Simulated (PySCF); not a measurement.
# No⁷⁹⁺: ionisation energy

No⁷⁹⁺ [Ar] 3d5 [3d3/2^4 3d5/2^1, M_J = 5/2] → No⁸⁰⁺ [Ar] 3d4 [3d3/2^4, M_J = 0], as a difference of total energies. Computed with PySCF 2.14 in an uncontracted even-tempered set (15 s from 32 bohr⁻², ratio 2.8; 13 p from 42 bohr⁻², ratio 2.8; 8 d from 42 bohr⁻², ratio 2.8; 3 f from 140 bohr⁻², ratio 3), with the two-component X2C-1e Hamiltonian. Correlated levels: [Ne] frozen; the 70 highest virtual spinors dropped. "Screened" scales the spin-orbit matrix elements by Boettger's factors to mimic the two-electron term; Breit and QED terms are absent.

```tsv
method	ionisation energy (eV)
GHF (spin-free)	10838.9
GMP2 (spin-free)	10838.9
GHF (screened spin-orbit)	10666.5
GMP2 (screened spin-orbit)	10666.4
```

Breit and QED terms and the two-electron picture change are absent.

The spin-free rows relax to the high-spin LS determinant and lack the spin-orbit shift.

The labels give the starting determinants; with spin-orbit coupling the two ends relaxed to ⟨J²⟩ = 8.75, ⟨L²⟩ = 7.53, ⟨S²⟩ = 2.71 and ⟨J²⟩ = 0.00, ⟨L²⟩ = 2.67, ⟨S²⟩ = 2.67.

For comparison: 10660 ± 140 eV (theoretical estimate listed by NIST; NIST Atomic Spectra Database, ionization energies).
